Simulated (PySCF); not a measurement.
# Vertical excitation energies

C5H7O2P.
SMILES: `C=C[P@@](C#CC)(O)=O`

Level of theory: TDDFT CAM-B3LYP/def2-SVPD, vertical, gas phase, core orbitals frozen in the response (PySCF). Geometry: GFN2-xTB, one conformer, isolated molecule. Torsions of this conformer, `[CH2:1]=[CH:2][P@:3](=[O:4])([OH:5])[C:6]#[C:7][CH3:8]`: C1–C2–P3–O4 -8°, H–O5–P3–C2 135°.

```csv
state,λ (nm),E (eV),f,"main configurations (H = HOMO, L = LUMO)"
S1,209.2,5.93,0.0006,"H→L (51%), H→L+4 (11%), H-1→L (9%)"
S2,200.2,6.19,0.015,"H-1→L (35%), H→L+1 (31%), H-1→L+4 (9%)"
S3,198.7,6.24,0.0013,"H-1→L+1 (58%), H→L (10%)"
S4,191.5,6.48,0.0026,H-2→L (85%)
S5,175.9,7.05,0.112,"H-3→L (45%), H→L (18%), H-4→L (14%)"
S6,169.2,7.33,0.433,"H-1→L (29%), H-4→L (22%), H→L+1 (17%)"
S7,167.0,7.43,0.087,"H-2→L+1 (57%), H-4→L (11%), H-1→L (9%)"
S8,163.8,7.57,0.014,"H→L+2 (58%), H→L+1 (13%)"
```

Triplets (Tamm–Dancoff): T1 4.37 eV, H-1→L (26%), H-3→L (24%), H-4→L (16%); T2 5.05 eV, H→L+1 (24%), H-1→L (11%), H-1→L+4 (10%); T3 5.45 eV, H→L (26%), H-1→L+1 (18%), H→L+4 (15%).

The lowest singlet comes at 209 nm (572 kJ/mol) in the ultraviolet; it is very weak; its leading configuration is HOMO→LUMO (51%). The strongest level in the table is S6 at 7.33 eV (169 nm, f = 0.433). Löwdin shares by element: HOMO carbon 56% or more, oxygen 26% or more (atoms not listed hold the other 18%); LUMO carbon 60% or more, phosphorus 10% (atoms not listed hold the other 30%). The oscillator strengths of these states sum to 0.665; summed over the whole spectrum of an exact calculation they would give the number of electrons, 68 (Thomas–Reiche–Kuhn). Weighted by f, the mean energy of these states is 7.27 eV. The listed states span 1.65 eV, and the widest gap between neighbours is 0.57 eV (S4 to S5). The window holds the lowest 8 singlets.

Cost: the TDDFT CAM-B3LYP/def2-SVPD run behind this (15 atoms in its input) needed 2.1 min on one thread (processor not recorded).
